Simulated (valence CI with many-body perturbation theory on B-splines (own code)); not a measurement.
Results of a calculation; reference values are marked as such.
## Ladder of approximations for At⁶⁹⁺

Method: relativistic CI+MBPT: six valence electrons over a frozen Dirac-Fock core [Ne], radial functions for each j: 9 s, 9 p, 8 d, 6 f, 3 g, 1 h, with the one-electron correlation potential Σ1 (screened to all orders), the two-electron term Σ2, the three-electron term Σ3, Breit, model QED; selected single and double excitations, second order for the rest, scaled by the run's own slope (own B-spline code, finite nucleus).

The last digits are not significant, and no measured levels were compared; by estimate large intervals hold to a few tenths of a per cent, small ones and those within an open d or f shell to about a per cent. Among the levels kept, up to 1100 cm⁻¹ of a level comes from second order outside the variational space, and about a tenth of that is noise between levels of different J, which matters for small intervals.

Each rung adds one term. CI alone is the Dirac-Coulomb CI over the frozen core; QED comes last and gives the full result, which names the levels. Energies are above (3s^2 3p1/2^2 3p3/2^2) J=2 on the same rung, in eV.

Levels are named by their leading jj configuration (3d3/2^4 stands for four electrons in 3d with j = 3/2), which in mixed levels can hold well under half, so a name can repeat and another be missing.

| Level | CI alone | Σ1 | Σ2 | Σ3 | Breit | QED | Full |
| --- | --- | --- | --- | --- | --- | --- | --- |
| (3s^2 3p1/2^2 3p3/2^2) J=0 | 23.00 | +0.001 | -0.027 | -0.055 | +0.840 | -0.008 | 23.75 |
| (3s^2 3p1/2^2 3p3/2 3d3/2) J=2 | 284.57 | -0.288 | -0.431 | -0.269 | -0.737 | -1.665 | 281.18 |
| (3s^2 3p1/2^2 3p3/2 3d3/2) J=1 | 295.14 | -0.287 | -0.442 | -0.300 | -0.550 | -1.678 | 291.88 |
| (3s^2 3p1/2^2 3p3/2 3d3/2) J=3 | 296.25 | -0.286 | -0.422 | -0.318 | -1.528 | -1.660 | 292.04 |
| (3s^2 3p1/2^2 3p3/2 3d3/2) J=0 | 294.30 | -0.287 | -0.361 | -0.275 | +0.362 | -1.676 | 292.06 |
| (3s^2 3p1/2^2 3p3/2 3d5/2) J=4 | 445.59 | -0.064 | -0.336 | -0.322 | -5.130 | -1.279 | 438.45 |
| (3s^2 3p1/2^2 3p3/2 3d5/2) J=2 | 454.84 | -0.065 | -0.539 | -0.364 | -4.431 | -1.295 | 448.14 |
| (3s^2 3p1/2^2 3p3/2 3d5/2) J=3 | 476.87 | -0.067 | -0.759 | -0.527 | -4.797 | -1.286 | 469.44 |
| (3s^2 3p1/2^2 3p3/2 3d5/2) J=1 | 489.68 | -0.064 | -0.624 | -0.576 | -3.640 | -1.289 | 483.48 |
| (3s^2 3p1/2^2 3d3/2^2) J=2 | 581.36 | -0.574 | -0.780 | -0.589 | -1.480 | -3.342 | 574.59 |
| (3s^2 3p1/2^2 3d3/2^2) J=0 | 609.98 | -0.569 | -0.723 | -0.666 | +0.045 | -3.337 | 604.73 |
| (3s^2 3p1/2 3p3/2^3) J=1 | 691.79 | +0.278 | +0.312 | -0.022 | -7.359 | +0.514 | 685.51 |
| (3s^2 3p1/2 3p3/2^3) J=2 | 703.56 | +0.278 | +0.232 | -0.054 | -8.092 | +0.519 | 696.44 |
| (3s^2 3p1/2^2 3d3/2 3d5/2) J=3 | 748.45 | -0.353 | -0.940 | -0.687 | -5.429 | -2.961 | 738.08 |
| (3s^2 3p1/2^2 3d3/2 3d5/2) J=2 | 761.34 | -0.352 | -0.955 | -0.713 | -5.168 | -2.966 | 751.19 |
| (3s^2 3p1/2^2 3d3/2 3d5/2) J=4 | 768.35 | -0.350 | -0.927 | -0.759 | -6.824 | -2.963 | 756.53 |
| (3s^2 3p1/2^2 3d3/2 3d5/2) J=1 | 766.45 | -0.351 | -0.978 | -0.719 | -3.749 | -2.966 | 757.69 |
| (3s^2 3p1/2^2 3d5/2^2) J=4 | 926.18 | -0.130 | -1.085 | -0.813 | -9.687 | -2.585 | 911.88 |
| (3s 3p1/2^2 3p3/2^3) J=2 | 924.16 | -0.023 | -0.094 | +0.148 | -2.505 | -5.954 | 915.73 |

The middle columns are the shifts that each term adds.

**Question.** How does the ionisation energy move along the ladder, and which term matters most?

**Answer.** CI alone 8343.0, + Σ1 8344.0, + Σ2 8344.3, + Σ3 8343.5, + Breit 8335.2, + QED 8334.0 eV. The largest step is Breit, -8.2 eV. NIST lists 8330 ± 50 eV (theoretical).

Cost: the run behind this took 9.4 min of wall time on one thread of Intel Xeon at 2.3 GHz. The host was shared with other jobs, which can slow a run.
